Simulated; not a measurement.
Breaking the Ga1–H2 bond in GaH (multiplicity 1 held). Energies count from the point at 1.689 Å.


| level | energy at R = 6.756 Å (kcal/mol) | minus FCI/cc-pVTZ | cost |
|---|---|---|---|
| R-HF/cc-pVTZ | 130.03 | 62.33 | - |
| U-HF/cc-pVTZ | 47.54 | -20.17 | - |
| R-PBE/cc-pVTZ | 85.47 | 17.77 | ×1 |
| U-PBE/cc-pVTZ | 66.39 | -1.31 | - |
| R-r2SCAN/cc-pVTZ | 93.16 | 25.46 | ×2 |
| U-r2SCAN/cc-pVTZ | 66.90 | -0.80 | - |
| R-B3LYP/cc-pVTZ | 94.38 | 26.68 | ×0.8 |
| U-B3LYP/cc-pVTZ | 68.66 | 0.96 | - |
| R-wB97X-V/cc-pVTZ | 126.21 | 58.51 | ×1 |
| U-wB97X-V/cc-pVTZ | 69.34 | 1.64 | - |
| R-MP2/cc-pVTZ | 92.75 | 25.05 | - |
| U-MP2/cc-pVTZ | 63.79 | -3.91 | - |
| R-SCS-MP2/cc-pVTZ | 84.91 | 17.21 | - |
| U-SCS-MP2/cc-pVTZ | 66.59 | -1.11 | - |
| R-CCSD/cc-pVTZ | 73.71 | 6.00 | - |
| U-CCSD/cc-pVTZ | 67.28 | -0.43 | - |
| R-CCSD(T)/cc-pVTZ | 45.02 | -22.69 | ×1 |
| U-CCSD(T)/cc-pVTZ | 67.53 | -0.18 | - |
| R-CCSDT/cc-pVTZ | 67.86 | 0.15 | - |
| R-CCSDT(Q)/cc-pVTZ | 66.88 | -0.82 | ×5 |
| CASSCF(4,5)/cc-pVTZ | 62.09 | -5.61 | - |
| SC-NEVPT2 on CASSCF(4,5)/cc-pVTZ | 64.37 | -3.34 | - |
| FIC-NEVPT4(SD) on CASSCF(4,5)/cc-pVTZ | 66.56 | -1.14 | - |
| FIC-MRCISD on CASSCF(4,5)/cc-pVTZ | 67.22 | -0.48 | - |
| FIC-MRCISD+Q on CASSCF(4,5)/cc-pVTZ | 67.23 | -0.47 | - |
| FCI/cc-pVTZ | 67.70 | 0.00 | - |

 Full CI is exact for the correlated electrons in its own basis alone.

The rows run from 45.02 (R-CCSD(T)/cc-pVTZ) to 130.03 kcal/mol (R-HF/cc-pVTZ). In cc-pVTZ the value moves R-HF 130.03, R-MP2 92.75, R-CCSD 73.71, R-CCSD(T) 45.02, a shift of -85.01 from R-HF to R-CCSD(T). At this stretch R-CCSD ends 6.00 kcal/mol above full CI and R-CCSD(T) falls 22.69 below it: both are failures of coupled cluster on a closed-shell reference at a broken bond, not the bond's true energy. The 4 U-functionals in cc-pVTZ without D3 or D4 span 2.95, from U-PBE to U-wB97X-V.

Restricted levels (R-, RO-) in cc, def2 and unpolarised 6-31G sets keep to the state of the molecule at rest. U- levels take the lowest unrestricted solution at each point, which mixes spins at long bonds. Active spaces are followed from rest. Full CI gives the lowest state of the spin. Curves can end on different states.

Cores are frozen in the correlated methods. Filled d and f shells under p-block atoms count as core.

Doubts at one or more of the structures used: a restricted determinant that unrestricted orbitals would lower (R-HF/cc-pVTZ, R-PBE/cc-pVTZ, R-r2SCAN/cc-pVTZ, R-B3LYP/cc-pVTZ, R-wB97X-V/cc-pVTZ, R-MP2/cc-pVTZ, R-SCS-MP2/cc-pVTZ, R-CCSD/cc-pVTZ, R-CCSD(T)/cc-pVTZ, R-CCSDT/cc-pVTZ, R-CCSDT(Q)/cc-pVTZ); a spin-contaminated determinant (U-HF/cc-pVTZ, U-PBE/cc-pVTZ, U-r2SCAN/cc-pVTZ, U-B3LYP/cc-pVTZ, U-wB97X-V/cc-pVTZ, U-MP2/cc-pVTZ, U-SCS-MP2/cc-pVTZ, U-CCSD/cc-pVTZ, U-CCSD(T)/cc-pVTZ); other coupled-cluster roots lie near (R-CCSD/cc-pVTZ, R-CCSD(T)/cc-pVTZ, R-CCSDT/cc-pVTZ, R-CCSDT(Q)/cc-pVTZ); T1 above 0.05 (R-CCSD/cc-pVTZ, R-CCSD(T)/cc-pVTZ, R-CCSDT/cc-pVTZ, R-CCSDT(Q)/cc-pVTZ).

The values were computed with Gaussian orbitals. Each number belongs to the level named beside it.

Costs are rough ratios of core time to R-PBE/cc-pVTZ (about 1.3 s over the structures, on one shared machine); a dash marks a level with no comparable run of its own.
